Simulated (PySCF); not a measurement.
Compound: C3H5B2Br.
SMILES with atom numbers: `[BH2:1][BH:2][C:3]1=[C:4]([Br:5])[CH2:6]1` (hydrogens: H7, H8 on B1; H9 on B2; H10, H11 on C6)

Torsions of this conformer, `[BH2:1][BH:2][C:3]1=[C:4]([Br:5])[CH2:6]1`: B1–B2–C3–C4 42°.

The closed-shell ground state was solved at several levels (PySCF, density fitting, gas phase). Geometry: GFN2-xTB, one conformer, isolated molecule. The calculation is non-relativistic and has no spin–orbit coupling, an omission that weighs most on bromine.

| level | basis functions | total energy (Eh) | HOMO (eV) | LUMO (eV) | gap (eV) | dipole (D) |
| --- | --- | --- | --- | --- | --- | --- |
| B3LYP/pcJ-1 (pcSseg-1 on Br) | 226 | -2740.8194 | -6.96 | -2.28 | 4.68 | 0.53 |
| wB97X-D/def2-SVPD | 181 | -2740.6154 | -8.96 | -0.36 | 8.60 | 0.59 |

Question: What might PBE0/pcSseg-1 (151 basis functions) give for the same quantities?

Answer: Total energy -2740.2287 Eh, HOMO -7.19 eV, LUMO -2.14 eV, gap 5.05 eV, dipole 0.52 D.

Question: Over all these levels, which gives the widest orbital gap and which the narrowest?

Answer: wB97X-D/def2-SVPD (range-separated hybrid) has the widest, 8.60 eV, and B3LYP/pcJ-1 (pcSseg-1 on Br) (global hybrid, 20 % exact exchange) the narrowest, 4.68 eV. Functional and basis both differ between the two, so the spread mixes both effects.

Question: How far do the dipole and the HOMO energy spread over the levels?

Answer: The dipole runs from 0.52 to 0.59 D (mean 0.55 D) and the HOMO from -8.96 to -6.96 eV.

The pairwise dispersion term of wB97X-D wasn't added to the energies; at a given geometry it leaves orbitals and properties as they are.

Run times: 3 timed runs behind this (inputs of 11 atoms) took 21 to 41 s of wall time each, on one thread of Arm Neoverse V1. For example: PBE0/pcSseg-1 NMR shielding, 21 s; TDDFT wB97X-D/def2-SVPD, 27 s. This isn't a like-for-like benchmark. The hosts were shared with other jobs.
